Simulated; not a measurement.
Compare A (`F[SiH2][CH](F)[SnH3]`) with its isomer B (`F[SiH2][CH2][SnH2][F]`).

Computed with an electronic-structure code on PBE0-D4/def2-TZVP structures; ΔE is electronic, products minus reactants. CCSD(T)/CBS is the MP2 limit (def2-TZVPP, def2-QZVPP) plus CCSD(T) − MP2 in def2-TZVPP, frozen cores. DFT in def2-TZVPP. B3LYP here is the variant with VWN-RPA as its local correlation; programs differ in this. Elements past krypton have def2 core potentials. For Sn outer-core shells are correlated without core-valence functions, which leaves a few kJ/mol of doubt a bond. Each species was taken in one conformer, which may not be the lowest.

Which is lower in electronic energy at CCSD(T)/CBS, and by how much? (An estimate is asked.)

Computed: B, by 207.7 kJ/mol.

Give E(B) − E(A) in kJ/mol with PBE0-D4, PBE-D4, ωB97M-V, B3LYP-D4, CCSD/def2-TZVPP, r2SCAN-D4, B3LYP. (An estimate is asked.)

The calculation gave: PBE0-D4 -192.0, PBE-D4 -187.3, ωB97M-V -195.7, B3LYP-D4 -191.7, CCSD/def2-TZVPP -197.4, r2SCAN-D4 -198.6, B3LYP -192.6. None reverses the order clearly.

Largest T1 diagnostic: 0.013.

From PBE to PBE0 (25 % exact exchange), in def2-TZVPP and without D4, E(B) − E(A) moves by −4.7 kJ/mol.

Wall-clock times of runs on species here (11 atoms): MP2/def2-QZVPP single point (2 runs), 2.8 to 3.8 s each; PBE0-D4/def2-TZVP relaxation (2 runs), 22 to 38 s each. They ran on one NVIDIA H100 GPU, with 2 threads of AMD EPYC 7R13. The hosts and some GPUs were shared, and the program was a development build.
